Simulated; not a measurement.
Isomers of CH$_{4}$AlNO, relaxed with PBE0-D4/def2-TZVP; electronic energies, one conformer each and not always the lowest. Functionals use def2-TZVPP; CBS adds triple-zeta CCSD(T) − MP2 to the MP2 limit of def2-TZVPP and def2-QZVPP.

Problem. Order them by energy at frozen-core CCSD(T)/CBS, lowest first. (Best estimate.)
A. `[OH][Al]1[CH2][NH]1`
B. `[NH2][Al]1[CH2][O]1`
C. `C1[NH][AlH][O]1`

Solution. C (0.0 kcal/mol), A (11.4 kcal/mol), B (14.6 kcal/mol).

Problem. How do PBE-D4, HF/CBS(def2), B3LYP, PBE0-D4 place them (kcal/mol, against `C1[NH][AlH][O]1`)? (Best estimate.)

Solution. The calculation gave: 
| isomer | PBE-D4 | HF/CBS(def2) | B3LYP | PBE0-D4 |
| --- | --- | --- | --- | --- |
| `[NH2][Al]1[CH2][O]1` | 13.7 | 19.4 | 13.6 | 15.8 |
| `[OH][Al]1[CH2][NH]1` | 12.0 | 16.4 | 11.9 | 13.0 |

B3LYP here is the variant with VWN-RPA as its local correlation; programs differ in this.

Wall times of runs on species here: PBE0-D4/def2-TZVP vibrational analysis (3 runs), 54 to 96 s each. They ran on 2 to 4 threads of Arm Neoverse V1 or Arm Neoverse V2 (where recorded). Some shared hosts; development build.
